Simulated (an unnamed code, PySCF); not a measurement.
C2H7AlO, triplet, at a GFN2-xTB geometry (such geometries of metal compounds can be far from the true shape) (a higher spin typed on purpose: for a closed-shell molecule this is an excited state), with bond 7-6 at 1.4 times its length. Base run: CASSCF(6,7)/6-31G (PySCF).

PySCF was given this input:
```python
from pyscf import gto, scf, mcscf
import numpy

mol = gto.Mole()
mol.atom = '''
    Al   -0.21726355    0.05685293   -0.15078341
    C    -1.39644134   -1.82791605    0.36230753
    H    -0.81021246   -2.68077585    0.04251600
    H    -2.33337689   -1.76149346   -0.17942578
    H    -1.55478947   -1.83618493    1.43382899
    C     0.53629023    2.05299802   -0.95926230
    H     1.81911577    1.78689875   -1.72295026
    H     0.70801717    2.70751803   -0.11344070
    H    -0.24313167    2.43570712   -1.60870083
    O     1.11174825   -0.29091922    0.77156608
    H     1.87224596   -0.48992416    1.29936025
'''
mol.basis = '6-31g'
mol.spin = 2
mol.verbose = 4
mol.build()

mf = scf.ROHF(mol)
mf.kernel()
mc = mcscf.CASSCF(mf, 7, 6)
mc.fix_spin_(ss=2.0)
mc.kernel()
occ = numpy.linalg.eigvalsh(mc.fcisolver.make_rdm1(mc.ci, mc.ncas, mc.nelecas))[::-1]
ss = mc.fcisolver.spin_square(mc.ci, mc.ncas, mc.nelecas)[0]
print('natural occupations', occ.round(4), ' <S^2>', round(ss, 4))
```

Programs used: unnamed code, PySCF; a row that names a program was run with it.

Each row names what was changed in the base input (with any setting that the change needs).

```csv
change,ΔE vs base (mEh),natural occupations,<S^2> of the state
base,0.000,1.94 1.93 1.02 0.98 0.07 0.03 0.03,2.00
orbitals = fixed (CASCI),46.997,1.99 1.97 1.01 0.99 0.02 0.01 0.00,2.00
"code = unnamed; correction = SC-NEVPT2, all electrons",-301.9,-,-
fix_spin_ = off,0.000,1.94 1.93 1.02 0.98 0.07 0.03 0.03,2.00
"active space = 2 electrons, 3 orbitals",57.631,1.00 1.00 0.00,2.00
"active space = 6 electrons, 6 orbitals",7.625,1.97 1.93 1.01 0.99 0.07 0.03,2.00
"active space = 4 electrons, 6 orbitals",29.024,1.94 1.02 0.98 0.03 0.03 0.01,2.00
conv_tol = 1e-5,0.028,1.95 1.93 1.01 0.98 0.07 0.03 0.03,2.00
code = unnamed,0.014,-,-
correction = SC-NEVPT2,-301.8,1.94 1.93 1.02 0.98 0.07 0.03 0.03,2.00
state_average = 2 states,3.184,-,-
```

Active orbitals are taken around the Fermi level unless the row says otherwise; CASSCF can end in different local minima, and two programs can end on different orbitals. State-averaged rows give the lowest state.

Open shells are given as the SCF converged; they aren't shown to be the lowest states, and a large step between rows can be another state.
